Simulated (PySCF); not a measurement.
CH5FO3Si. Atoms are numbered in the order given.

```xyz
11

C      2.2435    -0.4713    -0.0431
O      0.9364    -0.7414    -0.5160
Si    -0.3973     0.0493     0.0003
O     -0.6224    -0.2283     1.5974
O     -1.7153    -0.4290    -0.8443
F     -0.1583     1.6375    -0.2320
H      2.3391    -0.7187     1.0285
H      2.9528    -1.0924    -0.6097
H      2.5138     0.5899    -0.1862
H     -1.3941     0.1666     2.0179
H     -1.6749    -0.3564    -1.8046
```
Charge 0, spin multiplicity 1.

Geometry: r2SCAN-D4/def2-SVP. The structure was generated by enumeration, and PubChem lists no compound with its InChIKey, so it may never have been made. The values are those of a single conformer.

Level of theory: r2SCAN/def2-TZVP run with PySCF.

ESP charges are fitted to the potential on shells at 1.4 to 2.0 van der Waals radii. Atomic charges (e):

| atom | IAO | ESP fit | meta-Löwdin | Löwdin |
|---|---|---|---|---|
| C1 | -0.20 | ? | -0.12 | -0.34 |
| O2 | -0.66 | -0.32 | -0.62 | 0.08 |
| Si3 | 1.81 | 0.96 | 1.69 | -0.27 |
| O4 | -0.80 | ? | -0.76 | -0.08 |
| O5 | -0.80 | ? | -0.75 | -0.09 |
| F6 | -0.54 | ? | -0.52 | 0.00 |
| H7 | 0.14 | 0.14 | 0.11 | 0.11 |
| H8 | 0.16 | 0.14 | 0.12 | 0.11 |
| H9 | 0.14 | 0.12 | 0.11 | 0.11 |
| H10 | 0.39 | 0.44 | 0.37 | 0.19 |
| H11 | 0.39 | 0.43 | 0.37 | 0.19 |

Q: Complete the blanks. (The exact figures need the calculation; the answer reports its results.)

A: 
- C1, ESP fit: -0.27
- O4, ESP fit: -0.65
- O5, ESP fit: -0.67
- F6, ESP fit: -0.33

Computed Mayer and Wiberg (Löwdin basis) orders of the bonds:
```csv
bond,Mayer,Wiberg
C1–O2,0.91,1.50
O2–Si3,1.21,1.55
Si3–O4,1.24,1.69
Si3–O5,1.24,1.69
Si3–F6,1.08,1.65
C1–H7,0.97,0.94
C1–H8,0.97,0.94
C1–H9,0.97,0.94
O4–H10,0.87,1.01
O5–H11,0.87,1.01
```
